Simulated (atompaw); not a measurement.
**Logarithmic derivatives: manganese, PAW (atompaw)**

```
Element                 : manganese (Mn)
Generator               : atompaw 4.2.0.5
Type                    : PAW
Functional              : LDA (PW92)
Relativity              : scalar-relativistic
Frozen core             : [Ar]
Valence charge          : 7
Reference configuration : 3d5 4s2 4p0
Partial waves           : 4s (bound): rc 2.95 bohr; 4s channel at 0.05 Ry: rc 2.95 bohr; 4p (bound, empty): rc 2.95 bohr; 4p channel at 1 Ry: rc 2.95 bohr; 3d (bound): rc 1.00 bohr; 3d channel at 0.65 Ry: rc 1.00 bohr
Local potential         : ultrasoft scheme with l = 3 at 1 Ry, radius 2.10 bohr
Core correction         : smooth core density matched at 2.90 bohr
Augmentation charge     : sinc compensation charge, radius 2.85 bohr; PAW radius 2.95 bohr; waves and projectors: custom rrkj gramschmidtortho
```

The phase is arctan(r·u′/u) with u = r·R(r), unwrapped; energies in Ry, scanned from -3 to 5 Ry. A pole is an energy at which the radial function vanishes at the test radius. The pseudo phase is shifted by a multiple of π to meet the all-electron one at the reference energy, and phase errors are pseudo minus all-electron; the curves can meet again beyond the range given. Levels narrower than the energy grid can be missing from the lists of poles.

Task: For each channel, where are the poles, and over which energies does the pseudopotential scatter like the atom?

Result:

| channel | radius (bohr) | reference energy (Ry) | poles, all-electron | poles, pseudo | unbroken range about the reference energy with phases within 0.05 rad | phase error 1 Ry above the reference energy (rad) |
| --- | --- | --- | --- | --- | --- | --- |
| s | 2.95 | -0.39 | 0.81 | 0.81, 1.96 | below 1.7 | -0.000 |
| p | 2.95 | -0.11 | 1.63 | 1.63 | below 3.2 | -0.000 |
| d | 2.95 | -0.52 | -0.43, 3.09 | -0.43, 3.12 | below 4.8 | +0.000 |

Phases in the d channel:

```tsv
E (Ry)	all-electron	pseudo
-3.00	1.378	1.378
-2.52	1.361	1.361
-2.04	1.337	1.338
-1.56	1.302	1.302
-1.08	1.234	1.234
-0.60	0.440	0.441
-0.12	-1.846	-1.846
0.36	-2.040	-2.040
0.84	-2.470	-2.470
1.32	-3.699	-3.697
1.80	-4.359	-4.357
2.28	-4.564	-4.562
2.76	-4.665	-4.662
3.24	-4.732	-4.727
3.72	-4.790	-4.782
4.20	-4.855	-4.840
4.68	-4.951	-4.915
```

Run time: the atompaw run behind this took 6.7 s of wall time on one thread (processor not recorded).
